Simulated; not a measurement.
Reactions of C2H6BN (`CB1CN1`).

Gas-phase electronic energies from the program, PBE0-D4/def2-TZVP geometries. CCSD(T)/CBS is the MP2 limit (def2-TZVPP, def2-QZVPP) plus CCSD(T) − MP2 in def2-TZVPP, frozen cores. This one scheme is used for every species. Triplets are unrestricted, without spin–orbit coupling. For Ge, Se outer-core shells are correlated without core-valence functions, which leaves a few kJ/mol of doubt a bond. Scalar relativity is left out up to krypton. Each species was taken in one conformer, which may not be the lowest.

Question: Order these by ΔE at CCSD(T)/CBS, lowest first. (Estimate.)
A. `CB1CN1` + H₂O → `OB1CN1` + CH₄
B. `CB1CN1` + `[OH][GeH2][SeH]` → `OB1CN1` + `[CH3][GeH2][SeH]`
C. `CB1CN1` → `CN1BC1`
D. `CB1CN1` + H₂ → `B1CN1` + CH₄
E. `CB1CN1` → `B/C=N/C`
F. `CB1CN1` + `CCCCC(C)C` → `B1CN1` + `CCC(C)CC(C)C`
G. `CB1CN1` + `N=CO` → `COC=N` + `B1CN1`
H. `CB1CN1` → `B1CN1` + `[CH2]` (triplet)

Answer: A (-93.1 kJ/mol), B (-53.1 kJ/mol), D (-18.6 kJ/mol), F (+46.3 kJ/mol), C (+62.4 kJ/mol), G (+92.5 kJ/mol), E (+121.5 kJ/mol), H (+484.5 kJ/mol).

Largest T1 diagnostic: 0.014, for `N=CO`.

Wall times of runs on species here: PBE0-D4/def2-TZVP vibrational analysis (13 runs), 0.15 s to 2.4 min each. They ran on 2 to 4 threads of various AMD EPYC, Arm Neoverse and Intel Xeon processors (where recorded). Some shared hosts; development build.
